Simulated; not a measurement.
The numbers below are computed, except where a source is named.
Species: the lawrencium ion Lr90+. Configuration: [Ne] 3s2 3p1. Level of theory: scalar-relativistic Kohn-Sham, BLYP, spin-polarised, spherical densities, finite nucleus; open shells are filled with parallel spins first (spin-orbit coupling, left out, can overturn this in heavy ions); Fermi nuclear charge, rms radius 5.95 fm (estimated from 0.836 A^(1/3) + 0.57 fm) (a radial shooting solver on a logarithmic mesh with Libxc functionals).

Unscreened Slater integrals over Kohn-Sham orbitals (cm^-1). They are taken over the spin-up orbitals.

F0(3p,3p): 1640400
F2(3p,3p): 810930
F0(3p,3s): 1663300
G1(3p,3s): 1078100
F0(3p,2p): 2174900
F2(3p,2p): 569900
G0(3p,2p): 234060
G2(3p,2p): 259170
F0(3p,2s): 2148000
G1(3p,2s): 191480
F0(3s,3s): 1691800
F0(3s,2p): 2198200
G1(3s,2p): 242390
F0(3s,2s): 2187900
G0(3s,2s): 198230
F0(2p,2p): 4383000
F2(2p,2p): 2049200
F0(2p,2s): 4256500
G1(2p,2s): 2507800
F0(2s,2s): 4203200

Derived for the open shells (J is the average intra-shell exchange parameter used in DFT+U). 3p: J = F2/5 = 162200 cm^-1.

Cost: the calculation behind this took 0.1 s of wall time on one thread (processor not recorded).
